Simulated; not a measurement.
## A barrier at the coupled-cluster level

Start structure (CH₈BNO, singlet), relaxed at PBE0-D4/def2-TZVP:

```tsv
atom	x (Å)	y (Å)	z (Å)
B1	-1.3325	-1.4944	0.4648
N2	-0.1414	-1.3154	1.1403
H3	-1.7638	-0.5864	-0.1954
H4	-1.9181	-2.5361	0.5404
H5	-0.5082	1.4675	0.1639
O6	0.4489	1.4738	0.2522
C7	1.0127	1.3829	-1.0412
H8	0.2767	-2.0275	1.7144
H9	0.3728	-0.4449	1.0987
H10	0.7142	0.4622	-1.5550
H11	0.7429	2.2426	-1.6644
H12	2.0958	1.3756	-0.9184
```

The step: BNH₄ ([BH2][NH2]) + CH₄O ([CH3][OH]) → CH₅BO ([BH2][O][CH3]) + NH₃ (still joined by a long B–N bond); bonds formed: B1–O6, N2–H5; bonds broken: H5–O6; bonds weakened to dative contacts: B1–N2. Program: an electronic-structure code. Basis: def2-TZVPP and def2-QZVPP. Cores are frozen in the correlated methods. Extrapolation: Hartree–Fock as exp(−7.88 √X), correlation as X^−2.97. Energies below are by CCSD(T) at an estimated basis limit (MP2 extrapolated from triple and quadruple zeta, plus CCSD(T) − MP2 in triple zeta).

Q: What are the electronic barrier and the energy of the step, from the start structure to the end structure? (Judge from chemistry; the value comes from the calculation.)

A: By the calculation: Barrier 0.674 eV; step energy -0.363 eV (downhill); reverse barrier, their difference, 1.036 eV. Barrier and step energy count from the start structure, the reverse barrier from the end structure.

The saddle point: One imaginary mode of 1219i cm⁻¹.
```
 pair  start (Å)  saddle (Å)  end (Å)
B1–O6       3.47        1.60     1.44
N2–H5       2.97        1.35     1.02
B1–N2       1.38        1.56     1.63
H5–O6       0.96        1.17     2.55
```

Zero-point energy (harmonic, PBE0-D4): ZPE is 2.759 eV at the start and 2.712 eV at the saddle, so the barrier goes from 0.674 to 0.627 eV.

No T1 diagnostic of these runs exceeds 0.012.

The step is the kind of ligand exchange by which a precursor binds to a hydroxyl group, or is hydrolysed, in atomic layer deposition of oxides.

Labels in which every atom is bracketed show which atoms are joined, not bond orders.

For scale, one of the runs: CCSD(T)/def2-TZVPP, 236 basis functions, launched by `dft run in.yaml --threads 4 --pin off --events-out ev --progress --plain --max-ram 9574MiB`. Hardware: 4 CPU threads of an Intel Xeon, shared host. Wall time 2.1 min; peak host memory 4.6 GiB.
